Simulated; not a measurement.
Results of a calculation; reference values are marked as such.
Species: Lr XIX. Configuration: [Hg] 6p5 (not the ground configuration). Code: a radial shooting solver on a logarithmic mesh with Libxc functionals. Model: Dirac Kohn-Sham, PBEsol, spin-unpolarised, spherical densities, finite nucleus; open shells fill j = l - 1/2 first; Fermi nuclear charge, rms radius 5.95 fm (estimated from 0.836 A^(1/3) + 0.57 fm).

Unscreened Slater integrals over Kohn-Sham orbitals (cm^-1). Large and small components are both included.

\begin{tabular}{lr}
integral & value \\ \hline
F0(6p3/2,6p3/2) & 174220 \\
F2(6p3/2,6p3/2) & 95415 \\
F0(6p3/2,6p1/2) & 182580 \\
G2(6p3/2,6p1/2) & 90712 \\
F0(6p3/2,6s1/2) & 185510 \\
G1(6p3/2,6s1/2) & 109970 \\
F0(6p3/2,5d5/2) & 205940 \\
F2(6p3/2,5d5/2) & 79072 \\
G1(6p3/2,5d5/2) & 21427 \\
G3(6p3/2,5d5/2) & 22181 \\
F0(6p1/2,6p1/2) & 193290 \\
F0(6p1/2,6s1/2) & 197090 \\
G1(6p1/2,6s1/2) & 137110 \\
F0(6p1/2,5d5/2) & 223380 \\
G3(6p1/2,5d5/2) & 33265 \\
F0(6s1/2,6s1/2) & 201240 \\
F0(6s1/2,5d5/2) & 230210 \\
G2(6s1/2,5d5/2) & 42062 \\
F0(5d5/2,5d5/2) & 296410 \\
F2(5d5/2,5d5/2) & 157100 \\
F4(5d5/2,5d5/2) & 108280 \\
\end{tabular}

Run time: the calculation behind this needed 0.13 s of wall time on one thread (processor not recorded).
